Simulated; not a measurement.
`C[C@H]1[O][Ge@@H]1[F]` + `CC(C)C(C)(C)C` → `CC(C)(C)C(C)(C)C` + `[F][GeH]1[CH2][O]1`  (formal exchange of groups at a C–C bond)

Computed with an electronic-structure code on PBE0-D4/def2-TZVP structures; ΔE is electronic, products minus reactants. CBS: MP2 limit from def2 TZ/QZ plus the TZ coupled-cluster correction, frozen cores. Functionals use def2-TZVPP. B3LYP here is the variant with VWN-RPA as its local correlation; programs differ in this. For Ge outer-core shells are correlated without core-valence functions, which leaves a few kJ/mol of doubt a bond. Scalar relativity is left out up to krypton.

```tsv
level	ΔE (kJ/mol)	difference from CCSD(T)/CBS
PBE-D4	27.9	7.9
r2SCAN-D4	25.1	5.1
PBE0-D4	25.3	5.3
B3LYP-D4	27.4	7.4
ωB97X-V	20.6	0.6
ωB97M-V	19.0	-1.0
PBE	34.5	14.5
PBE0	31.1	11.1
B3LYP	37.4	17.4
HF/def2-TZVPP	35.9	15.9
MP2/def2-TZVPP	14.5	-5.5
CCSD(T)/def2-TZVPP	17.1	-2.9
HF/def2-QZVPP	35.7	15.7
MP2/def2-QZVPP	16.1	-3.9
MP2/CBS(def2)	17.4	-2.6
CCSD/CBS(def2)	22.2	2.2
CCSD(T)/CBS	20.0	0
```

Largest T1 diagnostic among the species: 0.014.

From PBE to PBE0 (25 % exact exchange), in def2-TZVPP and without D4, ΔE moves by −3.4 kJ/mol. In def2-TZVPP, CCSD(T) changes the Hartree–Fock value by −18.8 kJ/mol (the triples alone add −2.2 kJ/mol) and MP2 changes it by −21.3 kJ/mol. The D4 term adds −10.0 kJ/mol with B3LYP and −5.8 kJ/mol with PBE0; it sums over pairs of atoms, weighted by their polarisabilities, and B3LYP, whose exchange is more repulsive, gets the larger term.

CCSD(T)/CBS has its own doubt, a few kJ/mol and more with outer-core shells, so smaller differences from it don't rank the levels.

Wall-clock times of runs on species here (7 to 26 atoms): PBE-D4/def2-TZVPP single point (4 runs), 2.3 to 3.6 s each on 2 to 6 threads, plus one NVIDIA H100 GPU for 2 of the runs; PBE0-D4/def2-TZVP vibrational analysis, 1.8 min on 2 threads. The processor was Arm Neoverse V1 (where recorded). Some hosts and some GPUs were shared, so the times are rough. The program was a development build.
